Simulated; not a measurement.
Molecule: CH9N3Si, net charge 0, singlet state. SMILES: C[Si](N)(N)N
Structure (B3LYP-D3(BJ)/def2-TZVP minimum search):
```
Si
N 1 1.7176
H 2 1.0066 1 120.67
H 2 1.0066 3 112.24 1 152.03
N 1 1.7259 2 103.38 3 -168.78
H 5 1.0076 1 120.49 2 -160.88
H 5 1.0082 6 111.05 1 148.96
N 1 1.7259 2 103.38 3 -41.54
H 8 1.0076 1 120.49 2 160.88
H 8 1.0082 9 111.05 1 -148.96
C 1 1.8724 2 119.13 3 74.84
H 11 1.0915 1 110.83 2 -60.03
H 11 1.0915 12 108.13 1 -121.66
H 11 1.0940 12 107.59 13 -115.93
```

Quantity: vertical triplet-singlet gap (E(triplet) - E(singlet); each state is the SCF solution reached for its spin), in kcal/mol. Cores are frozen in the correlated levels unless marked. UHF or UKS for open shells. No spin-orbit coupling. Non-relativistic. 

```tsv
level	program	vertical triplet-singlet gap (kcal/mol)
HF/aug-cc-pV(D+d)Z	unnamed code	113.4
SVWN5/def2-TZVPD	unnamed code	117.1
PBE/def2-TZVPD	unnamed code	115.8
B3LYP/def2-TZVPD	unnamed code	125.8
BHLYP/def2-TZVPD	unnamed code	133.3
CAM-B3LYP/def2-TZVPD	unnamed code	135.8
wB97M-V/def2-TZVPD	unnamed code	140.4
wB97X-V/def2-TZVPD	unnamed code	142.5
B2PLYP/def2-TZVPD	unnamed code	134.8
MP2/aug-cc-pV(D+d)Z	unnamed code	138.9
RI-MP2/aug-cc-pV(T+d)Z	unnamed code	142.2
SCS-MP2/aug-cc-pV(D+d)Z	unnamed code	138.9
CCSD/aug-cc-pV(D+d)Z	unnamed code	131.9
CCSD(T)/aug-cc-pV(D+d)Z	unnamed code	131.4
```
